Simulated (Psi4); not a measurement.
Input for Psi4:
```
memory 2 GB

molecule mol {
0 1
F    -0.000000   -0.000000   -0.701582
F     0.000000    0.000000    0.701582
}

set {
  basis sto-3g
  reference rks
}

energy('pbe0')
print_variables()
```

Task: Give the number of basis functions at the level PBE0/STO-3G (Psi4 1.11).

Result: 10

Task: Give the dipole moment at the level PBE0/STO-3G.

Result: 0.00 D

Task: What nuclear repulsion energy does PBE0/STO-3G give?

Result: 30.5476 Eh

Task: Give the total energy at the level PBE0/STO-3G.

Result: -196.5235 Eh
